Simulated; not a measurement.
CH4ClNSi can be A, `Cl[SiH]1CN1`, or B, `C=N[SiH2]Cl`.

Program: an electronic-structure code. Geometries: PBE0-D4/def2-TZVP. ΔE: electronic, gas phase. CCSD(T)/CBS is the MP2 limit (def2-TZVPP, def2-QZVPP) plus CCSD(T) − MP2 in def2-TZVPP, frozen cores. Functionals use def2-TZVPP. B3LYP here is the variant with VWN-RPA as its local correlation; programs differ in this. One conformer a species, not always the lowest.

A:

Z-matrix (Å, degrees):
```
Si
C 1 1.820
N 1 1.691 2 50.7
Cl 1 2.045 2 118.3 3 109.1
H 1 1.471 2 128.4 3 -98.9
H 2 1.090 1 116.2 3 -107.1
H 2 1.087 1 125.6 3 100.1
H 3 1.007 1 132.3 2 110.3
```

B:

Z-matrix (Å, degrees):
```
Si
N 1 1.722
Cl 1 2.066 2 113.1
H 1 1.478 2 108.1 3 119.3
H 1 1.478 2 108.1 3 -119.3
C 2 1.257 1 127.9 3 -0.0
H 6 1.099 2 123.8 1 -0.0
H 6 1.096 2 120.1 1 180.0
```

Which isomer does CCSD(T)/CBS put lower? Give the gap. (Best estimate.)

The calculation gave: B, by 62.7 kJ/mol.

Give E(B) − E(A) in kJ/mol with B3LYP, CCSD(T)/def2-TZVPP, LDA (SPW92), PBE0-D4, B2PLYP, HF/def2-TZVPP, ωB97M-V. (Estimate.)

Computed: B3LYP -71.4, CCSD(T)/def2-TZVPP -66.7, LDA (SPW92) -27.7, PBE0-D4 -47.3, B2PLYP -69.1, HF/def2-TZVPP -98.4, ωB97M-V -57.7. None reverses the order clearly.

Does the order hold for the free energy at 298.15 K (harmonic terms from PBE0-D4)? (Estimate.)

The calculation gave: Yes: G(B) − G(A) = -72.3 kJ/mol, for one conformer each.

Largest T1 diagnostic: 0.012.

Leaving LDA and LC-ωPBE aside and taking each functional with its dispersion term where it has one, the values, not all of them listed here, spread over 29.0 kJ/mol, from BLYP-D4 to HSE06-D4. LDA lies +20.9 kJ/mol from PBE without D4. At CCSD(T), def2-SVP lies −20.4 kJ/mol from the extrapolated value and def2-TZVPP −4.0 kJ/mol.

Wall-clock times of runs on species here (8 atoms): BLYP-D4/def2-TZVPP single point (2 runs), 2.4 to 2.7 s each; LC-wPBE/def2-TZVPP single point (2 runs), 3 to 3.4 s each; B97M-V/def2-TZVPP single point (2 runs), 8 to 12 s each; wB97M-V/def2-TZVPP single point (2 runs), 13 to 14 s each; PBE0-D4/def2-TZVP relaxation (2 runs), 37 s each; PBE0-D4/def2-TZVP vibrational analysis (2 runs), 2 to 2.3 min each. They ran on 2 threads of Arm Neoverse V1 or Intel Xeon Platinum 8259CL. The hosts were shared with other jobs. The program was a development build.
